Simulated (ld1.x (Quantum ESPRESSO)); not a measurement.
# Plane-wave convergence, PAW potential for B

ld1.x (Quantum ESPRESSO) 7.5 input, shortened:

```
&input
   title='B', zed=5., rel=1, dft='PBE', iswitch=3,
   config='[He] 2s2 2p1'
 /
 &inputp
   pseudotype=3, lpaw=.true., tm=.true., lloc=-1, rcloc=3.75,
   nlcc=.false.,
   which_augfun='BESSEL', rmatch_augfun=0.75
 /
4
2S  1  0   2.00   0.00  1.00  1.15  0.0
2S  1  0   0.00   0.40  1.00  1.15  0.0
2P  2  1   1.00   0.00  4.00  4.75  0.0
2P  2  1   0.00   0.40  4.00  4.75  0.0
 &test
   configts(1)='2s2 2p1'
 /
```

The pseudo-atom Hamiltonian at the reference potential is diagonalised in spherical Bessel functions j_l(qr) that vanish at 20 bohr, with q² up to the cutoff. All-electron valence levels (Ry): 2s -0.6940, 2p -0.2651.

**Question.** How do the lowest levels (Ry) of each channel move with the cutoff, and are there ghosts?

**Answer.**

| cutoff (Ry) | s #1 | p #1 | d #1 | d #2 | f #1 | Σ f·Δε (mRy) |
| --- | --- | --- | --- | --- | --- | --- |
| 8 | -0.6682 | -0.2651 | 0.0664 | 0.1615 | 0.1130 | 51.8 |
| 10 | -0.6723 | -0.2651 | 0.0664 | 0.1615 | 0.1130 | 43.5 |
| 15 | -0.6817 | -0.2651 | 0.0664 | 0.1615 | 0.1130 | 24.7 |
| 18 | -0.6879 | -0.2651 | 0.0664 | 0.1615 | 0.1130 | 12.3 |
| 21 | -0.6908 | -0.2651 | 0.0664 | 0.1615 | 0.1130 | 6.6 |
| 25 | -0.6926 | -0.2651 | 0.0664 | 0.1615 | 0.1130 | 3.0 |
| 35 | -0.6939 | -0.2651 | 0.0664 | 0.1615 | 0.1130 | 0.3 |
| 40 | -0.6940 | -0.2651 | 0.0664 | 0.1615 | 0.1130 | 0.2 |
| 400 | -0.6941 | -0.2651 | 0.0664 | 0.1615 | 0.1130 | 0.0 |

Result: no extra level below or beside the all-electron valence levels (s, p, d, f tested); 10 mRy is reached at 21 Ry and 1 mRy at 30 Ry.

Test run stopped at test 6 of 7 (negative rho), 1 before it not solved.

Cost: the run behind this needed 2.5 s of wall time on one thread (processor not recorded).
